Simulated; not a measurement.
Task: These are the eigenvalues of the occupied orbitals of an atom or ion with whole-number occupations (eV). All-electron calculation, Dirac Kohn-Sham, relativistic LDA (MacDonald-Vosko exchange, VWN5 correlation), spin-unpolarised, spherical densities, finite nucleus; Fermi nuclear charge, rms radius of each element as measured or else 0.836 A^(1/3) + 0.57 fm. Program: a radial shooting solver on a logarithmic mesh with Libxc functionals.

1s1/2: -181413.4
2s1/2: -37220.04
2p1/2: -36254.72
2p3/2: -26662.07
3s1/2: -10547.24
3p1/2: -10080.32
3p3/2: -7764.662
3d3/2: -7037.083
3d5/2: -6628.451
4s1/2: -3565.691
4p1/2: -3338.998
4p3/2: -2677.449
4d3/2: -2324.662
4d5/2: -2214.175
4f5/2: -1750.226
4f7/2: -1717.468
5s1/2: -1483.173
5p1/2: -1380.783
5p3/2: -1176.916
5d3/2: -1023.131
5d5/2: -990.5411
5f5/2: -801.2718

Which element is it, and in what charge state? The configuration may be excited.

Result: Z = 110, darmstadtium, charge +30: Ds30+ in [Xe] 4f14 5d(3/2: 4, 5/2: 5) 5f(5/2: 3, 7/2: 0). The list shows which subshells hold electrons but not how many an open one holds; the 1s level, -6666.8 hartree, gives Z - s = 115.5 by -(Z - s)^2/2, which with screening and relativity narrows Z to a few neighbours, and the depths of the outer levels then fix element, charge and occupations together.

The run behind this took 0.12 s (wall time) on one thread (processor not recorded).
